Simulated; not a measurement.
A nudged elastic band was laid between two geometries of CH7NSeSi (11 atoms, charge 0, multiplicity 1).

Level of theory: RKS PBE0-D4/def2-SVP.

```json
{
 "movable images": "5",
 "climbing image": "yes",
 "spring": "5.0 eV/Å²",
 "optimiser": "quadratic models (default)",
 "start path": "IDPP",
 "force threshold": "0.03 eV/Å",
 "iteration limit": "60",
 "end points": "relaxed"
}
```

Initial state:

```xyz
11
Properties=species:S:1:pos:R:3
N -0.110 1.313 -0.022
C 0.591 0.688 1.062
Se 1.340 -1.041 0.469
Si -0.444 -1.494 -0.885
H 0.528 1.684 -0.723
H -0.718 2.065 0.297
H 1.449 1.246 1.483
H -0.114 0.480 1.880
H -1.737 -1.315 -0.160
H -0.456 -0.741 -2.172
H -0.266 -2.944 -1.208
```

Final state:

```xyz
11
Properties=species:S:1:pos:R:3
N 0.536 1.756 -0.217
C 0.673 0.867 0.870
Se 1.160 -1.065 0.465
Si -0.832 -1.635 -0.457
H 1.371 1.796 -0.794
H -0.254 1.533 -0.816
H 1.499 1.171 1.528
H -0.246 0.829 1.470
H -1.948 -1.554 0.537
H -1.183 -0.725 -1.596
H -0.710 -3.031 -0.969
```

(1) What changes between the two ends?

(2) What energy profile does the band end with?

(3) What is the geometry of the highest image?

(4) What are the harmonic wavenumbers there?

## Answers

(1) No bond is made or broken. The height of N1 over the plane of its neighbours goes from -0.35 to 0.34 Å.

(2) The forces met the threshold. The highest image is number 2 of 0 to 6, 0.090 eV above the first end and 0.139 eV above the last; the last end lies 0.049 eV below the first. A vibrational analysis at the climbing image gives one clearly imaginary mode, 500i cm⁻¹: a first-order saddle point.

| image | path coordinate (Å) | energy (eV) | height of N1 over the plane of its neighbours (Å) |
| --- | --- | --- | --- |
| 0 | 0.00 | 0.000 | -0.35 |
| 1 | 0.39 | 0.016 | -0.31 |
| 2 | 0.78 | 0.090 | -0.05 |
| 3 | 1.34 | -0.034 | 0.32 |
| 4 | 1.90 | -0.043 | 0.33 |
| 5 | 2.46 | -0.047 | 0.33 |
| 6 | 3.02 | -0.049 | 0.34 |

(3) 
```xyz
11
Properties=species:S:1:pos:R:3
N 0.066 1.425 -0.015
C 0.712 0.743 1.023
Se 1.203 -1.189 0.623
Si -0.541 -1.510 -0.790
H 0.586 1.790 -0.797
H -0.901 1.691 0.069
H 1.680 1.182 1.312
H 0.072 0.702 1.914
H -1.839 -1.094 -0.171
H -0.399 -0.814 -2.105
H -0.574 -2.982 -1.043
```

(4) 500i, 56, 136, 203, 274, 380, 412, 555, 592, 602, 800, 903, 934, 951, 1048, 1202, 1263, 1328, 1463, 1602, 2211, 2224, 2235, 3082, 3174, 3668, 3800 cm⁻¹.

Time of the run: 4.3 min on 2 threads of Intel(R) Xeon(R) CPU @ 2.80GHz (Skylake/Cascade Lake), on a shared host, peak memory 0.31 GiB.
